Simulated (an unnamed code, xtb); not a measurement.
## Ranking isomers of C3H5Ge−

12 gas-phase structures of C3H5Ge−, found in a search over its isomers (lower ones may exist). Each was relaxed with GFN2-xTB; where two conformers were screened, the lower at r2SCAN-D4/def2-SVPD is listed:

A. `C=[C]1[CH2][GeH-]1`, a singlet
B. `CC#[C][GeH2-]`, a singlet
C. `[H]/[Ge-]=[CH]\C=C`, a singlet
D. `C#[C][GeH-][CH3]`, a singlet
E. `C1=[CH][GeH-][CH2]1`, a singlet
F. `C=C=[CH][GeH2-]`, a singlet
G. a singlet given by its coordinates
H. `[CH2]1[CH]2[CH2][Ge-]12`, a singlet
I. `C1[C@@H]2[GeH-][C@H]12`, a singlet
J. `[H]/[Ge-]=[CH]/C=C`, a singlet
K. `C#C[CH2][GeH2-]`, a singlet
L. `[CH]1=[Ge-][CH2]C1`, a singlet

G (Å):

```yaml
atoms:
  - { symbol: C, position_ang: [1.0727, -0.8822, 0.1732] }
  - { symbol: C, position_ang: [-0.0474, -0.1269, 0.8775] }
  - { symbol: C, position_ang: [-1.0998, -0.6760, 1.4317] }
  - { symbol: Ge, position_ang: [-2.3625, -1.4818, 2.4454] }
  - { symbol: H, position_ang: [0.8861, -1.9554, 0.2147] }
  - { symbol: H, position_ang: [1.1523, -0.5862, -0.8794] }
  - { symbol: H, position_ang: [0.1277, 0.9673, 0.8467] }
  - { symbol: H, position_ang: [2.0442, -0.6810, 0.6427] }
  - { symbol: H, position_ang: [-3.7101, -1.6000, 1.0682] }
```

Close contacts (Å): C1–C2 1.52, C2–C3 1.31, C3–Ge4 1.81, C1–H5 1.09, C1–H6 1.10, C1–H8 1.10, C2–H7 1.11, Ge4–H9 1.93.

Question: Make a reasoned guess at their ranking by r2SCAN-D4/def2-SVPD single-point energy.

Answer: Calculated order at r2SCAN-D4/def2-SVPD: C (0.000), J (0.028), H (0.250), E (0.282), L (0.367), A (0.508), F (0.635), B (0.637), D (0.644), G (0.834), I (0.847), K (0.907) eV. Less than 1 kcal/mol parts C and J; H and E; F and B; B and D; G and I, so the order within those pairs means little.

Energies above the lowest of each column, in eV; the last columns are at PBE0-D3(BJ)/def2-SVPD geometries and were run for some of them only (a dash: not run or not comparable):

| structure | GFN2-xTB | HF/STO-3G | r2SCAN-D4/def2-SVPD | PBE0-D3(BJ)/def2-SVPD | CCSD(T)/def2-SVPD + ΔMP2/def2-TZVPPD |
| --- | --- | --- | --- | --- | --- |
| C | 0.140 | 1.555 | 0.000 | 0.003 | 0.000 |
| J | 0.103 | 1.635 | 0.028 | 0.000 | 0.002 |
| H | 0.485 | 0.000 | 0.250 | 0.116 | 0.142 |
| E | 0.000 | 0.152 | 0.282 | 0.191 | 0.169 |
| L | 0.529 | 0.374 | 0.367 | 0.307 | – |
| A | 0.421 | 0.722 | 0.508 | 0.442 | – |
| F | 0.380 | 1.681 | 0.635 | – | – |
| B | 0.226 | 0.782 | 0.637 | – | – |
| D | 0.600 | 0.182 | 0.644 | – | – |
| G | 0.938 | 2.404 | 0.834 | – | – |
| I | 0.319 | 1.182 | 0.847 | – | – |
| K | 0.389 | 1.420 | 0.907 | – | – |

CCSD(T)/def2-SVPD + ΔMP2/def2-TZVPPD puts C lowest of those it was run on, with J within 1 kcal/mol; GFN2-xTB picks E, HF/STO-3G picks H. Flexible structures stand in one conformer each, not always the lowest. Frequencies (PBE0-D3(BJ)/def2-SVPD) were run for C, E, H, J alone. The ΔMP2 step shifts differences by up to 0.178 eV, which makes them less sure. ΔMP2 is the change of the MP2 energy from the smaller to the larger basis.

Over these structures GFN2-xTB departs from r2SCAN-D4/def2-SVPD by 0.234 eV on average once a common shift is removed. The r2SCAN-D4/def2-SVPD energy: about 4.5 s on a shared host (unnamed code).

Hardware for the timed runs behind this: 2 threads of Intel Xeon at 2.5 GHz (Skylake/Cascade Lake). The machines were shared with other jobs. The unnamed code was a development build.
